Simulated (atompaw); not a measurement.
PBE PAW (atompaw) dataset for curium (Cm), scalar-relativistic all-electron reference.

Cm (Z = 96), PAW, made with atompaw 4.2.0.5 (PBE, scalar-relativistic). Core [Xe] 4f14 5d10, reference 5f6 6s2 6p6 6d2 7s2 7p0. Waves: 6s (bound): rc 1.50 bohr; 7s (bound): rc 2.95 bohr; 6p (bound): rc 2.95 bohr; 7p (bound, empty): rc 2.95 bohr; 6d (bound): rc 2.95 bohr; 6d channel at 3.9 Ry: rc 2.95 bohr; 5f (bound): rc 1.70 bohr; 5f channel at -0.05 Ry: rc 1.70 bohr. Local part: troulliermartins scheme with l = 4 at 0 Ry, radius 2.90 bohr. Core correction: smooth core density matched at 1.75 bohr. Augmentation charge: sinc compensation charge, radius 2.75 bohr; PAW radius 2.95 bohr; waves and projectors: custom polynom vanderbiltortho.

All-electron outer shells of the reference configuration (PBE, scalar-relativistic, ld1.x):

| shell | level (eV) | outermost node (bohr) | outermost maximum (bohr) |
| --- | --- | --- | --- |
| 5p | -252.69 | 0.38 | 0.65 |
| 5d | -125.97 | 0.40 | 0.73 |
| 6s | -59.31 | 0.71 | 1.22 |
| 6p | -28.36 | 0.81 | 1.47 |
| 5f | -10.59 | 0.40 | 0.90 |
| 7s | -4.94 | 1.58 | 3.15 |
| 6d | -2.87 | 0.97 | 2.14 |
| 7p | -1.19 | 2.01 | 4.59 |

Problem. Estimate the cutoffs (Ry, on a coarse ladder) from which the occupation-weighted sum of valence levels, in a spherical-Bessel basis at the reference potential, stays within 10 and 1 mRy of its value at 400 Ry.

Solution. 70 Ry and 100 Ry.

Problem. What does a ghost test show?

Solution. No extra level below or beside the all-electron valence levels (s, p, d, f tested).

Problem. Is the overlap operator S = 1 + Σ q|β⟩⟨β| positive definite (Bessel basis up to 400 Ry)?

Solution. Yes: its lowest eigenvalue is 0.54 (s channel).

Problem. Which valence shell sets the plane-wave cutoff?

Solution. 5f: its level needs 70 Ry to come within 1 mRy, against 45 Ry for 6s.

Time and hardware: the atompaw run behind this took 16 s on one thread (processor not recorded).
